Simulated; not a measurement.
C₇H₄ClO₂Rh⁻, that is Rh(C5H4Cl)(CO)2 with one electron more. Charge -1, multiplicity 2. Geometry PBE-D4/def2-SVP, that of the neutral singlet; atoms count from 1.

```tsv
atom	x (Å)	y (Å)	z (Å)
Rh1	0.267	-0.770	-0.266
C2	-1.181	0.977	-0.362
Cl3	-2.543	1.107	-1.422
C4	0.127	1.527	-0.637
C5	0.911	1.279	0.521
C6	0.074	0.634	1.520
C7	-1.238	0.486	0.993
H8	0.434	2.019	-1.566
H9	1.965	1.553	0.653
H10	0.395	0.346	2.529
H11	-2.121	0.071	1.489
C12	1.606	-1.983	0.145
O13	2.452	-2.734	0.415
C14	-0.368	-1.906	-1.589
O15	-0.781	-2.605	-2.422
```

In the def2 sets Rh takes a core potential; there is no spin–orbit coupling. The highest occupied level of the charge -1 doublet lies above zero (up to 1.38 eV). By energy differences its removal costs 0.10 eV (vertical, to the charge 0 singlet, at PBE0-D4/def2-TZVP); self-interaction error and the lack of diffuse functions both raise the level.

Q: Estimate the Mulliken populations from the PBE0/def2-TZVP orbitals of the program.

A: 
```
atom  charge (e)  spin (α − β)  d electrons
 Rh1        0.28          0.59         7.70
  C2        0.13          0.10            –
 Cl3       -0.20          0.00            –
  C4       -0.24         -0.02            –
  C5       -0.20          0.05            –
  C6       -0.20          0.06            –
  C7       -0.25         -0.03            –
  H8        0.10          0.00            –
  H9        0.09          0.00            –
 H10        0.09          0.00            –
 H11        0.10          0.00            –
 C12       -0.15          0.12            –
 O13       -0.21          0.00            –
 C14       -0.15          0.13            –
 O15       -0.20          0.00            –
```
Mulliken values and Mayer orders depend strongly on the basis.

Q: Where does the spin sit?

A: Summed by element: Rh 0.59, C 0.41, Cl 0.00, H -0.01, O 0.00, of 1 unpaired in all. Largest on single atoms: Rh1 0.59, C14 0.13, C12 0.12.

Q: And the Mayer bond orders between bonded heavy atoms (over 0.3)?

A: Rh1–C12 1.24 (1.85 Å); Rh1–C14 1.22 (1.86 Å); C2–Cl3 0.90 (1.73 Å); C2–C4 1.28 (1.45 Å); C2–C7 1.28 (1.44 Å); C4–C5 1.29 (1.42 Å); C5–C6 1.28 (1.45 Å); C6–C7 1.30 (1.42 Å); C12–O13 2.10 (1.16 Å); C14–O15 2.11 (1.16 Å).
